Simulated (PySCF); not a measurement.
Run record: geometry optimisation, [RuCp(CO)3]+ (`[O+]#[C-]->[Ru+2]1234(<-[C-]#[O+])(<-[C-]#[O+])<-[cH]5[cH]->1[cH]->2[cH-]->3[cH]->45`).

Method: PBE0-D3(BJ)/def2-SVP geometry optimisation, gas phase, def2 core potentials past Kr (PySCF 2.14.0). Start geometry: GFN2-xTB. A driver script takes a list of jobs; this job's settings line and coordinates (Å) are shown.

Input:
```
{"job": {"xc": "PBE0", "basis": "def2-SVP", "d3": "d3bj", "grid": 1, "maxiter": 30, "shake": 0.03, "kind": "geom"}, "charge": 1, "multiplicity": 1}
Ru     0.066760    -0.073970    -0.675210
C     -1.231230    -0.113250     1.164330
C     -0.524440     1.104500     1.189700
C      1.015440     0.788840     1.183380
C      1.016570    -0.668360     1.162990
C     -0.296290    -1.171780     1.190260
H     -2.248360    -0.189500     1.361430
H     -0.827750     2.117630     1.362290
H      1.723060     1.487140     1.447030
H      1.927530    -1.214010     1.404230
H     -0.565420    -2.236230     1.381370
C      1.609040     0.005390    -1.711570
O      2.479450     0.033040    -2.329600
C     -0.825090     1.388210    -1.711610
O     -1.268020     2.198380    -2.294260
C     -0.799030    -1.306100    -1.729410
O     -1.280770    -2.150550    -2.335090
```

Output:
```
step   0  E = -627.25472712  max force = 0.168138
step   1  E = -627.30354833  max force = 0.032904
step   2  E = -627.30997929  max force = 0.009928
step   3  E = -627.31245689  max force = 0.014298
step   4  E = -627.31289994  max force = 0.007622
step   5  E = -627.31303823  max force = 0.000853
step   6  E = -627.31307417  max force = 0.001731
step   7  E = -627.31310712  max force = 0.001959
step   8  E = -627.31312182  max force = 0.000718
step   9  E = -627.31312977  max force = 0.000657
step  10  E = -627.31313170  max force = 0.001607
step  11  E = -627.31313362  max force = 0.001474
step  12  E = -627.31313654  max force = 0.000852
step  13  E = -627.31313822  max force = 0.000631
step  14  E = -627.31313874  max force = 0.000422
optimisation converged
```

Energies in Eh; «max force» is the largest Cartesian gradient component in Eh/bohr.

Q: How much energy does the optimisation release, in eV?

A: E(step 0) − E(last step) = 0.058412 Eh, which is 1.589 eV.

In short: final energy -627.31314 Eh after 14 steps.

Q: Give the final coordinates.

A: 0.095 Å rms from the input after alignment:
```
atom  x, y, z in Å
Ru1   -0.0152    0.0245   -0.6285
C2    -1.1842   -0.1606    1.2619
C3    -0.4457    1.0625    1.3130
C4     0.9409    0.7570    1.2539
C5     1.0710   -0.6755    1.1985
C6    -0.2332   -1.2328    1.2150
H7    -2.2672   -0.2625    1.3220
H8    -0.8748    2.0635    1.3756
H9     1.7586    1.4764    1.2949
H10    2.0061   -1.2354    1.1801
H11   -0.4718   -2.2969    1.1943
C12    1.5479    0.1105   -1.7317
O13    2.4995    0.1659   -2.3424
C14   -0.8661    1.4155   -1.6249
O15   -1.3813    2.2632   -2.1704
C16   -0.8129   -1.3244   -1.7254
O17   -1.3001   -2.1516   -2.3257
```

Q: Estimate the wall time. Hardware: an Arm Neoverse V1 with one thread, no GPU, shared host. And the peak memory of the process?

A: About 8.6 min, with 1.1 GiB resident at the peak, the Python interpreter and its libraries included.
Labels such as C1 count atoms from 1, the log's own numbers from 0.
